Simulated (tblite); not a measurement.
Compound: C4H10OSi2.
Geometry (GFN2-xTB, Å), atoms numbered from 1 in this order:
```
atom  x, y, z in Å
C1    -1.526    0.166   -1.257
C2    -1.828   -0.344    0.112
C3    -0.422    0.076   -0.237
C4     0.633   -1.015   -0.411
Si5    2.062   -0.634    0.796
O6     1.708    0.928    1.144
Si7    0.332    1.608    0.576
H8    -1.521   -0.544   -2.073
H9    -1.893    1.143   -1.536
H10   -2.409    0.279    0.777
H11   -2.030   -1.400    0.228
H12    1.007   -0.991   -1.439
H13    0.196   -2.004   -0.270
H14    3.380   -0.624    0.173
H15    1.997   -1.377    2.051
H16   -0.413    2.097    1.730
H17    0.721    2.648   -0.373
```

Computed values, GFN2-xTB/tblite, gas phase, harmonic and unscaled. The method is semi-empirical: single wavenumbers can be off by several per cent or more. Modes of hydrogen on silicon can be 10 to 20 % off. One conformer, not necessarily the lowest.

Harmonic wavenumbers (cm⁻¹): 49.0, 112.0, 230.6, 270.5, 333.6, 349.1, 383.9, 466.7, 506.6, 569.5, 582.1, 588.2, 643.7, 655.4, 745.2, 760.0, 771.7, 782.6, 804.1, 818.1, 905.4, 928.3, 940.7, 945.8, 1034.6, 1068.4, 1078.5, 1137.1, 1151.9, 1187.7, 1240.8, 1361.1, 1446.0, 1478.5, 1489.4, 2275.4, 2286.1, 2302.2, 2303.8, 2940.4, 2979.6, 3064.8, 3070.1, 3072.9, 3086.4.

A = 3048, B = 1567, C = 1177 MHz; mass 130.027 u (most abundant isotopes); point group C1, symmetry number 1.

Q: What is the zero-point energy?

A: ½Σν̃ = 27599 cm⁻¹ = 330.16 kJ/mol.

Q: Give the ideal-gas entropy at 500 K and 1 bar in the rigid-rotor, harmonic-oscillator model (classical rotation).

A: Translation 180.31, rotation 125.43, vibration 167.09: S = 472.8 J/(mol K).

Q: And Cp and H(500 K) − H(0)?

A: Cp = 225.19 J/(mol K), of which vibrations give 191.93 (their classical limit is 45 R = 374.2); H(500 K) − H(0) = 63.43 kJ/mol without the zero-point energy, 46.80 from vibrations.

Q: How do the functions run with temperature in this model?

A: 
| T (K) | S (J/(mol K)) | Cp (J/(mol K)) | H − H(0) (kJ/mol) | G − H(0) (kJ/mol) | ln q(vib) |
| --- | --- | --- | --- | --- | --- |
| 150 | 300.0 | 79.6 | 7.96 | -37.03 | 1.73 |
| 250 | 351.6 | 127.3 | 18.27 | -69.62 | 3.49 |
| 298.15 | 376.0 | 150.1 | 24.96 | -87.14 | 4.45 |
| 400 | 426.2 | 192.4 | 42.48 | -128.01 | 6.61 |
| 600 | 516.3 | 251.2 | 87.29 | -222.47 | 11.09 |
| 900 | 629.1 | 304.2 | 171.32 | -394.88 | 17.65 |

q(vib) and H(0) count from the zero-point level.

Q: Which modes carry the vibrational entropy at 500 K?

A: 49.0 cm⁻¹: 24.61; 112.0 cm⁻¹: 17.76; 230.6 cm⁻¹: 11.88; 270.5 cm⁻¹: 10.60; 333.6 cm⁻¹: 8.97; 349.1 cm⁻¹: 8.62 J/(mol K); the other 39 give 84.65 together.

Q: What must be added to the electronic energy to get the Gibbs energy at 500 K and 1 bar?

A: ZPE + [H(500 K) − H(0)] − T·S = 330.16 + 63.43 − 236.42 = 157.17 kJ/mol.

Hindered rotation and anharmonicity are outside this model. Other conformers, if any are populated, would add a mixing term that is left out. The structure is chiral; the term R ln 2 for an equal mix with its mirror image is left out.

The run took 2.0 s on one thread, Intel Xeon at 2.50 GHz (x86_64), shared host with 64 logical CPUs at a one-minute load of 63. The figure is for the frequency step alone.
